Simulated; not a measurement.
Neutral zinc, configuration [Ar] 3d10 4s2.

All-electron calculation, scalar-relativistic Kohn-Sham, exchange-only B88, spin-polarised, spherical densities, point nucleus. Program: a radial shooting solver on a logarithmic mesh with Libxc functionals.

Energy parts (hartree):
| part | energy |
|---|---|
| total | -1794.96290 |
| kinetic | 1824.81684 |
| electron-nucleus | -4327.39893 |
| Hartree | 778.04304 |
| exchange | -70.42384 |

Orbitals (lengths in bohr, moments of r in powers of bohr; r(max) is where P^2 peaks):
orbital  occ.  eigenvalue (hartree)   r(max)      <r>   <1/r>
1s          2             -350.1327  0.03291  0.05031   30.23
2s          2             -42.54331   0.1893   0.2262   6.586
2p          6             -36.88125   0.1520   0.1982   6.463
3s          2              -4.70705   0.5878   0.6810   2.090
3p          6              -3.02593   0.5917   0.7133   1.936
3d         10              -0.33744   0.5651   0.9153   1.508
4s          2              -0.19500    2.097    2.694  0.4864

The highest occupied level is 4s at -5.306 eV. The density falls to 0.001 e/bohr^3 at r = 4.22 bohr.

Timing: the calculation behind this needed 0.17 s of wall time on one thread (processor not recorded).
